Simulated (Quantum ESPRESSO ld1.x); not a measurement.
Po XXXII, configuration [Kr] 4d10 4f7. Method: Dirac Kohn-Sham, BLYP, spin-unpolarised, spherical densities, point nucleus; open shells are shared between the two j in proportion to 2j + 1; computed with ld1.x of Quantum ESPRESSO 7.5.

Normalised radial functions P(r) = r R(r) (large component), r in bohr:

r	4p1/2	4d3/2	4f7/2
0.0006736	0.0227	0.0000	0.0000
0.0007595	0.0254	0.0001	0.0000
0.0008632	0.0287	0.0001	0.0000
0.0009733	0.0322	0.0001	0.0000
0.001097	0.0361	0.0001	0.0000
0.001237	0.0407	0.0002	0.0000
0.001395	0.0459	0.0002	0.0000
0.001586	0.0523	0.0003	0.0000
0.001788	0.0592	0.0004	0.0000
0.002016	0.0672	0.0005	0.0000
0.002273	0.0765	0.0006	0.0000
0.002562	0.0871	0.0008	0.0000
0.002889	0.0994	0.0011	0.0000
0.003284	0.1147	0.0015	0.0000
0.003702	0.1314	0.0019	0.0000
0.004174	0.1506	0.0026	0.0000
0.004706	0.1727	0.0034	0.0000
0.005307	0.1982	0.0046	0.0000
0.006031	0.2294	0.0063	0.0000
0.0068	0.2629	0.0084	0.0001
0.007667	0.3008	0.0112	0.0001
0.008645	0.3434	0.0149	0.0001
0.009747	0.3907	0.0200	0.0002
0.01108	0.4462	0.0272	0.0003
0.01249	0.5023	0.0362	0.0005
0.01408	0.5614	0.0480	0.0008
0.01588	0.6219	0.0636	0.0012
0.0179	0.6813	0.0838	0.0019
0.02035	0.7397	0.1118	0.0029
0.02294	0.7851	0.1456	0.0045
0.02587	0.8157	0.1882	0.0068
0.02916	0.8249	0.2412	0.0103
0.03288	0.8053	0.3060	0.0154
0.03707	0.7492	0.3836	0.0229
0.04214	0.6414	0.4809	0.0347
0.04751	0.4903	0.5848	0.0506
0.05357	0.2895	0.6982	0.0729
0.0604	0.0436	0.8159	0.1038
0.0681	-0.2358	0.9299	0.1460
0.0774	-0.5474	1.0345	0.2066
0.08726	-0.8214	1.1010	0.2813
0.09839	-1.0404	1.1195	0.3764
0.1109	-1.1649	1.0721	0.4941
0.1251	-1.1586	0.9432	0.6351
0.1422	-0.9801	0.7047	0.8095
0.1603	-0.6473	0.3866	0.9904
0.1807	-0.1776	-0.0089	1.1794
0.2038	0.3780	-0.4530	1.3637
0.2297	0.9462	-0.9034	1.5276
0.2611	1.4733	-1.3343	1.6603
0.2944	1.8154	-1.6391	1.7273
0.3319	1.9621	-1.8083	1.7255
0.3743	1.9064	-1.8242	1.6493
0.422	1.6814	-1.6951	1.5027
0.4758	1.3498	-1.4534	1.2989
0.5407	0.9604	-1.1260	1.0424
0.6097	0.6285	-0.8093	0.7921
0.6874	0.3684	-0.5287	0.5583
0.7751	0.1914	-0.3108	0.3615
0.8739	0.0871	-0.1627	0.2127
0.9932	0.0320	-0.0708	0.1073
1.12	0.0106	-0.0281	0.0500
1.263	0.0029	-0.0094	0.0201

4p1/2: eigenvalue -1803.6 eV, 2 radial nodes at r = 0.0616, 0.188 bohr, <r> = 0.356 bohr, 90 % of the charge inside 0.514 bohr. 4d3/2: eigenvalue -1443.5 eV, 1 radial node at r = 0.180 bohr, <r> = 0.380 bohr, 90 % of the charge inside 0.559 bohr. 4f7/2: eigenvalue -1140.5 eV, 0 radial nodes, <r> = 0.372 bohr, 90 % of the charge inside 0.565 bohr.

Run time: the calculation behind this took 1.3 s of wall time on one thread (processor not recorded).
